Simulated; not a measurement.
Reactions of CH$_{4}$O$_{2}$SeSi, SMILES `O=C([SeH])O[SiH3]`.

Program: an electronic-structure code. Geometries: PBE0-D4/def2-TZVP. ΔE: electronic, gas phase. CCSD(T)/CBS is the MP2 limit (def2-TZVPP, def2-QZVPP) plus CCSD(T) − MP2 in def2-TZVPP, frozen cores. This one scheme is used for every species. Functionals use def2-TZVPP. For Ge, Sc, Se outer-core shells are correlated without core-valence functions, which leaves a few kJ/mol of doubt a bond. Scalar relativity is left out up to krypton. Each species was taken in one conformer, which may not be the lowest.

```csv
reaction,ωB97M-V (kcal/mol),MP2/CBS(def2) (kcal/mol),ωB97X-V (kcal/mol),CCSD(T)/CBS(def2) (kcal/mol)
`O=C([SeH])O[SiH3]` + `CC` → `CC[SeH]` + `O=CO[SiH3]`,5.1,4.6,5.1,4.3
`O=C([SeH])O[SiH3]` + `[SiH3]OCS` → `[SiH3]OCS[SiH3]` + `O=C(O)[SeH]`,5.5,5.3,5.6,5.9
`O=C([SeH])O[SiH3]` + `C=C=C(O)Cl` → `C=C=C(Cl)O[SiH3]` + `O=C(O)[SeH]`,-1.1,-1.4,-1.1,-0.9
`O=C([SeH])O[SiH3]` + `N=C=CF` → `N=C=C(F)[SeH]` + `O=CO[SiH3]`,3.3,2.8,3.3,3.3
`O=C([SeH])O[SiH3]` + CH₄ → `C[SeH]` + `O=CO[SiH3]`,7.7,8.3,7.4,7.4
`O=C([SeH])O[SiH3]` + `C[SiH2]O` → `C[SiH2]O[SiH3]` + `O=C(O)[SeH]`,-6.3,-6.0,-6.5,-6.1
`O=C([SeH])O[SiH3]` + `[F][GeH2][F]` → `[F][GeH]([F])[SeH]` + `O=CO[SiH3]`,-19.8,-20.0,-19.4,-20.2
`O=C([SeH])O[SiH3]` + `[OH][AlH][SiH3]` → `[SiH3][O][AlH][SiH3]` + `O=C(O)[SeH]`,-6.6,-6.2,-6.8,-6.3
`O=C([SeH])O[SiH3]` + `[NH2][Sc]([OH])[O][SiH3]` → `[NH2][Sc]([O][SiH3])[O][SiH3]` + `O=C(O)[SeH]`,-7.2,-7.4,-7.4,-7.7
`O=C([SeH])O[SiH3]` + `OPO` → `OP(O)[SeH]` + `O=CO[SiH3]`,-12.2,-12.9,-11.2,-12.6
```

Largest T1 diagnostic: 0.016, for `O=CO[SiH3]`.

Wall-clock times of runs on species here (5 to 14 atoms): PBE0-D4/def2-TZVPP single point (23 runs), 0.25 to 6.5 s each on 2 to 4 threads, plus one NVIDIA H100 GPU for 2 of the runs; PBE0-D4/def2-TZVP vibrational analysis (20 runs), 1.7 s to 6.1 min each on 2 to 4 threads, plus one NVIDIA H100 GPU for 2 of the runs. They ran on various AMD EPYC, Arm Neoverse and Intel Xeon processors (where recorded). Some hosts and some GPUs were shared with other jobs. The program was a development build.
